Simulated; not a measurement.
**Molecular dynamics of AlF3H4Si**

input.yaml

```yaml
crystal:
  periodic: [false, false, false]
  atoms:
    - { symbol: Al, position_ang: [-1.2514, -0.2285, -0.6715] }
    - { symbol: Si, position_ang: [1.1415, -0.1823, 0.6012] }
    - { symbol: F, position_ang: [-1.1388, -1.06, -2.0898] }
    - { symbol: F, position_ang: [-2.6215, -0.4, 0.2278] }
    - { symbol: H, position_ang: [-0.1734, 0.9594, -0.0943] }
    - { symbol: F, position_ang: [-0.8773, 1.8436, -0.5267] }
    - { symbol: H, position_ang: [2.2919, 0.453, -0.0626] }
    - { symbol: H, position_ang: [1.1935, 0.2358, 2.0091] }
    - { symbol: H, position_ang: [1.4356, -1.621, 0.6067] }
magnetization:
  spin_polarized: true
basis:
  gaussian: { orbitals: "6-31G" }
hamiltonian:
  xc: pbe0
  dispersion: d4
md:
  timestep: 0.5
  n_steps: 150
  ensemble: nve
  temperature: 100.0
  initial_velocities: maxwell_boltzmann
  seed: 481704
```

Command:

```bash
$ dft run input.yaml --threads 1 --pin off --max-ram 2048MiB --backend cpu --events-out ev --progress --plain --runs-dir out
```

It starts from a rough guess of a transition structure, not a stationary point.

Output, in part (step lines, the closing report, with atoms numbered from 0):

```
md step     0: t =     0.00 fs  T =   100.0 K  F+E_penalty+E_count = -22674.86219614 eV  E_kin = 0.090482 eV  conserved = -22674.77171414 eV  (25 SCF iters)
md step     1: t =     0.50 fs  T =   114.9 K  F+E_penalty+E_count = -22674.87577726 eV  E_kin = 0.103968 eV  conserved = -22674.77180919 eV  (25 SCF iters)
md step     2: t =     1.00 fs  T =   140.2 K  F+E_penalty+E_count = -22674.89875046 eV  E_kin = 0.126819 eV  conserved = -22674.77193114 eV  (26 SCF iters)
md step     3: t =     1.50 fs  T =   173.6 K  F+E_penalty+E_count = -22674.92914505 eV  E_kin = 0.157085 eV  conserved = -22674.77206008 eV  (25 SCF iters)
md step     4: t =     2.00 fs  T =   213.0 K  F+E_penalty+E_count = -22674.96486560 eV  E_kin = 0.192687 eV  conserved = -22674.77217813 eV  (26 SCF iters)
md step     5: t =     2.50 fs  T =   256.1 K  F+E_penalty+E_count = -22675.00397411 eV  E_kin = 0.231702 eV  conserved = -22674.77227199 eV  (26 SCF iters)
md step     6: t =     3.00 fs  T =   301.2 K  F+E_penalty+E_count = -22675.04490147 eV  E_kin = 0.272568 eV  conserved = -22674.77233369 eV  (25 SCF iters)
md step     7: t =     3.50 fs  T =   347.3 K  F+E_penalty+E_count = -22675.08657031 eV  E_kin = 0.314209 eV  conserved = -22674.77236164 eV  (26 SCF iters)
[... lines left out ...]
Total energy: -22675.48074427 eV, -833.3085473592 hartree
Atom 0 at    -1.009122    -0.615430    -0.352150 Å, force    -0.823274     2.316652    -1.298334 eV/Å
Atom 1 at     1.242676    -0.457418     0.698659 Å, force    -0.387532    -0.279931    -0.394779 eV/Å
Atom 2 at    -1.131096    -0.423964    -2.106543 Å, force     0.318700    -1.000547     0.936117 eV/Å
Atom 3 at    -2.598081    -0.128448     0.204198 Å, force     0.777759    -0.954461     0.276989 eV/Å
Atom 4 at    -1.791482     2.364408    -1.639460 Å, force    -0.335547     0.031905    -0.469619 eV/Å
Atom 5 at    -1.345424     1.841982    -1.007100 Å, force     0.654964     0.032945     0.785984 eV/Å
Atom 6 at     2.187485     0.184573    -0.243530 Å, force     0.024463     0.317494    -0.446402 eV/Å
Atom 7 at     1.450043     0.205963     1.993471 Å, force    -0.385759     0.414226     0.532721 eV/Å
Atom 8 at     1.833860    -1.780622     0.899656 Å, force     0.156225    -0.878283     0.077322 eV/Å
Dipole moment:     0.303173     0.061423     0.119480 e Å
```

The steps, from the saved trajectory:

```tsv
time (fs)	T (K)	potential energy less start (eV)	conserved less start (meV/atom)
0.0	100	0.000	0.00
2.5	256	-0.142	-0.06
5.0	487	-0.350	-0.07
7.5	739	-0.579	-0.07
10.0	970	-0.788	-0.12
12.5	1037	-0.848	-0.07
15.0	1042	-0.853	-0.09
17.5	1061	-0.870	-0.08
20.0	1101	-0.906	-0.07
22.5	1144	-0.945	-0.04
25.0	1218	-1.013	-0.09
27.5	1277	-1.066	-0.07
30.0	1378	-1.157	-0.07
32.5	1456	-1.229	-0.13
35.0	1396	-1.173	-0.08
37.5	1366	-1.146	-0.10
40.0	1313	-1.099	-0.11
42.5	1126	-0.929	-0.07
45.0	945	-0.765	-0.01
47.5	923	-0.746	-0.08
50.0	942	-0.762	-0.02
52.5	1060	-0.869	-0.08
55.0	1186	-0.983	-0.08
57.5	1267	-1.057	-0.11
60.0	1239	-1.031	-0.07
62.5	1181	-0.978	-0.08
65.0	1072	-0.881	-0.09
67.5	935	-0.756	-0.02
70.0	884	-0.710	-0.10
72.5	814	-0.646	-0.05
75.0	783	-0.619	-0.07
```

The run went to its last step. The conserved energy stayed within 0.13 meV per atom of its start (net change -0.07 meV per atom), so the integration is sound. The system heated up, since it started high on the potential surface and ran downhill. A run of 0.075 ps of so small a system gives no equilibrium averages. The orbitals stay closed-shell, which can raise the energy where a bond breaks towards radicals; this wasn't checked here. Limits of this set-up: no polarisation functions.

The step under study would form Al1–F6, Si2–H5 and break Al1–Si2, H5–F6. These pairs go: Al1–F6 2.11 → 2.57 Å, Si2–H5 1.88 → 4.76 Å, Al1–Si2 2.71 → 2.49 Å, H5–F6 1.21 → 0.93 Å. In the last frame they stand as before the step (other bonds may differ from the relaxed reactants and products). Also parted: Al1–H5 1.70 → 3.34 Å. It ends as AlF2H3Si + FH. Pairs count as bonded within 1.25 times the sum of covalent radii (0.12 Å more for H–H).

Last frame:

```xyz
9
Properties=species:S:1:pos:R:3
Al -1.009 -0.615 -0.352
Si 1.243 -0.457 0.699
F -1.131 -0.424 -2.107
F -2.598 -0.128 0.204
H -1.792 2.364 -1.639
F -1.345 1.842 -1.007
H 2.188 0.185 -0.243
H 1.450 0.206 1.994
H 1.834 -1.781 0.900
```

Run time: 9 min on 1 thread of Intel(R) Xeon(R) Platinum 8375C CPU @ 2.90GHz (Ice Lake), with other jobs on the host, peak memory 0.21 GiB.
